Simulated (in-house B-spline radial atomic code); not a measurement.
Inner levels of astatine as electrons are removed. A shift is the extra binding of the orbital against the neutral atom ([Xe] 4f14 5d10 6s2 6p1/2(2) 6p3/2(3)). The density at the nucleus is averaged over the nuclear charge. Computed with a radial B-spline atomic code at the basis-set limit: Dirac-Hartree-Fock, jj configuration that fills j = l - 1/2 first, finite nuclei.

A number in brackets counts the electrons of a j subshell.

```
  ion               configuration  shift of 1s1/2 (eV)  shift of 2s1/2 (eV)  shift of 2p3/2 (eV)  radius of 1s1/2 (bohr)  radius of 2s1/2 (bohr)  radius of 2p3/2 (bohr)  Σ<r²> (bohr²)  change of density at nucleus (bohr⁻³)
At65+               [Ar] 3d3/2(2)              5049.88              4899.96              4896.88                0.015286                 0.06308                0.060603        0.30553                               -14142.6
At66+               [Ar] 3d3/2(1)              5271.23              5110.23              5109.75                0.015286                0.063031                0.060544        0.28106                               -12432.6
At67+                [Ne] 3s2 3p6              5495.15              5322.62              5324.83                0.015286                0.062982                0.060483         0.2572                               -10694.6
At68+  [Ne] 3s2 3p1/2(2) 3p3/2(3)              5718.54              5515.17              5515.73                0.015285                0.062932                0.060478        0.22623                               -8787.01
At69+  [Ne] 3s2 3p1/2(2) 3p3/2(2)               5943.9              5709.15              5708.07                0.015283                0.062882                0.060421        0.19577                                  -6856
At70+  [Ne] 3s2 3p1/2(2) 3p3/2(1)              6171.24              5904.56              5901.83                0.015281                0.062832                0.060365        0.16582                               -4901.55
At71+           [Ne] 3s2 3p1/2(2)              6400.56              6101.39              6097.02                 0.01528                 0.06278                0.060307        0.13636                               -2923.61
At72+           [Ne] 3s2 3p1/2(1)                    ?                    ?                    ?                       ?                       ?                       ?              ?                                      ?
At73+                    [Ne] 3s2                    ?                    ?                    ?                       ?                       ?                       ?              ?                                      ?
At74+                    [Ne] 3s1                    ?                    ?                    ?                       ?                       ?                       ?              ?                                      ?
At75+                [He] 2s2 2p6              7405.42              6922.53              6939.04                0.015272                0.062602                0.060013       0.034064                                -120966
At76+  [He] 2s2 2p1/2(2) 2p3/2(3)              7935.78               7279.8               7333.9                0.015265                0.062376                0.059692       0.029414                                -116110
At77+  [He] 2s2 2p1/2(2) 2p3/2(2)              8470.84              7639.62              7731.88                0.015258                0.062151                0.059375       0.024864                                -111196
```

Q: Fill in the row of At72+.

A: shift of 1s1/2 (eV): 6662.82; shift of 2s1/2 (eV): 6314.84; shift of 2p3/2 (eV): 6313.37; radius of 1s1/2 (bohr): 0.015277; radius of 2s1/2 (bohr): 0.062711; radius of 2p3/2 (bohr): 0.060225; Σ<r²> (bohr²): 0.11169; change of density at nucleus (bohr⁻³): -6045.94.

Q: Fill in the row of At73+.

A: shift of 1s1/2 (eV): 6927.57; shift of 2s1/2 (eV): 6529.9; shift of 2p3/2 (eV): 6531.4; radius of 1s1/2 (bohr): 0.015274; radius of 2s1/2 (bohr): 0.06264; radius of 2p3/2 (bohr): 0.060142; Σ<r²> (bohr²): 0.087457; change of density at nucleus (bohr⁻³): -9262.16.

Q: Fill in the row of At74+.

A: shift of 1s1/2 (eV): 7165.61; shift of 2s1/2 (eV): 6725.63; shift of 2p3/2 (eV): 6734.6; radius of 1s1/2 (bohr): 0.015273; radius of 2s1/2 (bohr): 0.062639; radius of 2p3/2 (bohr): 0.060078; Σ<r²> (bohr²): 0.060574; change of density at nucleus (bohr⁻³): -64643.4.

Cost: 14 timed runs behind this took 0.15 to 1.5 s of wall time each (median 0.26 s), on one thread (processor not recorded).
